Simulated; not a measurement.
Results of a calculation; reference values are marked as such.
Task: Coherent X-ray form factor from a spherical all-electron density. Level of theory: Dirac Kohn-Sham, relativistic LDA (MacDonald-Vosko exchange, VWN5 correlation), spin-unpolarised, spherical densities, finite nucleus; Fermi nuclear charge, rms radius of each element as measured or else 0.836 A^(1/3) + 0.57 fm (a radial shooting solver on a logarithmic mesh with Libxc functionals).

sin(theta)/lambda (1/angstrom)  f0 (electrons)
0.05                                    72.876
0.1                                     72.506
0.15                                    71.898
0.2                                     71.063
0.25                                    70.016
0.3                                     68.777
0.4                                     65.808
0.5                                     62.351
0.6                                     58.607
0.8                                     50.977
1                                       44.005
1.25                                    36.861
1.5                                     31.335
2                                       23.396

The species is in the configuration that NIST lists as its ground one. Which atom or ion scatters so?

Result: The meitnerium ion Mt36+, [Xe] 4f14 5d(3/2: 3, 5/2: 2). Extrapolating in s^2 from the first two rows gives f0(0) = 73.0, near the electron count 73; among species with that count, the fall with angle is slower the higher Z, and the table is that of Z = 109; from so few rows the species is fixed only to a neighbour or two.

The calculation behind this took 0.11 s on one thread (processor not recorded).
